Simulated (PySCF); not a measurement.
## Cu(acnac)(C3H6): computed shieldings and shifts

Cu(acnac)(C3H6), C8H14CuNO, point group C1.

Bonds: Cu1-O2, Cu1-N8, Cu1-C17, Cu1-C18, O2-C3, C3-C4, C3-C5, C5-C6, C6-C7, C6-N8, C17-C18, C18-C19. C4 carries H9, H10, H11; C5 carries H12; C7 carries H13, H14, H15; N8 carries H16; C17 carries H20, H21; C18 carries H22; C19 carries H23, H24, H25.

GIAO calculations in PySCF on the PBE0-D3(BJ)/def2-SVP structure: isolated species, non-relativistic, equivalent atoms averaged; basis pcSseg-1 (pcSseg-2 on Cu).

**Question.** Give the isotropic shieldings (ppm) with B3LYP, PBE, PBE0.

**Answer.** 
| atoms | environment | B3LYP | PBE | PBE0 |
| --- | --- | --- | --- | --- |
| Cu1 | Cu bonded to 2 C, N, O | 145 | -52 | 163 |
| O2 | oxygen bonded to C, Cu | 5.4 | 2.1 | 11.3 |
| N8 | nitrogen bonded to C, Cu, H | 63.8 | 66.0 | 70.2 |
| C3 | carbon bonded to 2 C, O | -10.7 | -2.0 | -4.5 |
| C6 | carbon bonded to 2 C, N | 4.5 | 14.4 | 10.7 |
| C5 | carbon bonded to 2 C, H | 82.3 | 82.1 | 87.8 |
| C18 | carbon bonded to 2 C, Cu, H | 84.5 | 89.7 | 91.0 |
| C17 | carbon bonded to C, Cu, 2 H | 101.4 | 106.4 | 106.6 |
| C7 | carbon bonded to C, 3 H | 147.9 | 148.8 | 153.4 |
| C4 | carbon bonded to C, 3 H | 150.0 | 151.2 | 155.3 |
| C19 | carbon bonded to C, 3 H | 156.4 | 156.8 | 162.1 |
| H16 | hydrogen on a nitrogen bonded to C, Cu | 25.57 | 25.23 | 25.44 |
| H12 | hydrogen on a carbon bonded to 2 C | 26.65 | 26.26 | 26.46 |
| H22 | hydrogen on a carbon bonded to 2 C, Cu | 26.88 | 26.67 | 26.75 |
| H20/H21 | hydrogen on a carbon bonded to C, Cu | 27.68 | 27.53 | 27.51 |
| H9/H10/H11 | hydrogen on a carbon bonded to C | 29.50 | 29.30 | 29.37 |
| H13/H14/H15 | hydrogen on a carbon bonded to C | 29.52 | 29.33 | 29.39 |
| H23/H24/H25 | hydrogen on a carbon bonded to C | 29.66 | 29.46 | 29.55 |
| HOMO–LUMO gap (eV) | – | 4.95 | 3.41 | 5.35 |

**Question.** And the chemical shifts, against references computed in the same way?

**Answer.** 
| atoms | nucleus, reference | B3LYP | PBE | PBE0 |
| --- | --- | --- | --- | --- |
| O2 | 17O, H2O | 328.7 | 332.5 | 323.2 |
| N8 | 15N, NH3 | 199.8 | 199.0 | 195.5 |
| C3 | 13C, TMS | 189.9 | 182.0 | 188.9 |
| C6 | 13C, TMS | 174.7 | 165.6 | 173.7 |
| C5 | 13C, TMS | 97.0 | 98.0 | 96.6 |
| C18 | 13C, TMS | 94.7 | 90.3 | 93.4 |
| C17 | 13C, TMS | 77.8 | 73.6 | 77.8 |
| C7 | 13C, TMS | 31.3 | 31.3 | 31.0 |
| C4 | 13C, TMS | 29.3 | 28.8 | 29.1 |
| C19 | 13C, TMS | 22.8 | 23.3 | 22.3 |
| H16 | 1H, TMS | 5.81 | 5.97 | 5.83 |
| H12 | 1H, TMS | 4.74 | 4.93 | 4.81 |
| H22 | 1H, TMS | 4.50 | 4.53 | 4.52 |
| H20/H21 | 1H, TMS | 3.70 | 3.67 | 3.76 |
| H9/H10/H11 | 1H, TMS | 1.88 | 1.90 | 1.90 |
| H13/H14/H15 | 1H, TMS | 1.87 | 1.87 | 1.88 |
| H23/H24/H25 | 1H, TMS | 1.73 | 1.74 | 1.71 |

**Question.** Which part of the shielding of Cu1 depends on the functional?

**Answer.** Diamagnetic: B3LYP 2415, PBE 2413, PBE0 2415 ppm; paramagnetic: B3LYP -2269, PBE -2466, PBE0 -2251 ppm. The diamagnetic part, set mainly by inner electrons, hardly moves; the paramagnetic part goes with low-lying magnetically allowed excitations and carries the spread.

Unscaled 17O shifts of doubly bonded oxygen tend to come out too high, by tens of ppm or more. Experimental scales use liquid or dissolved standards, which lie at an offset from isolated NH3 (liquid NH3: subtract about 20 ppm) and H2O (liquid H2O: subtract about 36 ppm). Unscaled 15N shifts of sp2 nitrogen come out 20 to 40 ppm too high even then.

Wall-clock times with 25 atoms in the input: B3LYP/pcSseg-1 Cu:pcSseg-2 NMR shielding, 60 s; PBE0/pcSseg-1 Cu:pcSseg-2 NMR shielding, 85 s; PBE/pcSseg-1 Cu:pcSseg-2 NMR shielding, 86 s. They ran on 2 threads of Intel Xeon Platinum 8488C. The times give a sense of scale, and aren't a controlled comparison. The hosts were shared with other jobs.
